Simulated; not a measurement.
Q: Coulomb parameter of the 4d shell of neutral molybdenum in the model configuration [Kr] 4d3.5 5s1 5p1.5, as a second difference U = [E(n + 0.5) + E(n - 0.5) - 2 E(n)] / (0.5)^2 with all orbitals relaxed. "Bare": the charge of the atom changes with n. "Screened": the 5p shell takes up the change at fixed total charge, which measures U(4d,4d) + U(5p,5p) - 2 U(4d,5p). Method: scalar-relativistic Kohn-Sham, SCAN, spin-unpolarised, spherical densities, finite nucleus; meta-GGA in the generalised Kohn-Sham scheme; Fermi nuclear charge, rms radius 4.4091 fm; computed with a radial shooting solver on a logarithmic mesh with Libxc functionals. Estimate both.

A: U(bare) = 8.594 eV, U(screened by 5p) = 2.430 eV, against the Slater integral F0(4d,4d) = 14.032 eV with frozen orbitals. The step up makes a negative ion, whose loosely bound charge lowers the bare value.

Timing: 5 timed runs behind this took 0.11 to 0.12 s of wall time each (median 0.12 s), on one thread (processor not recorded).
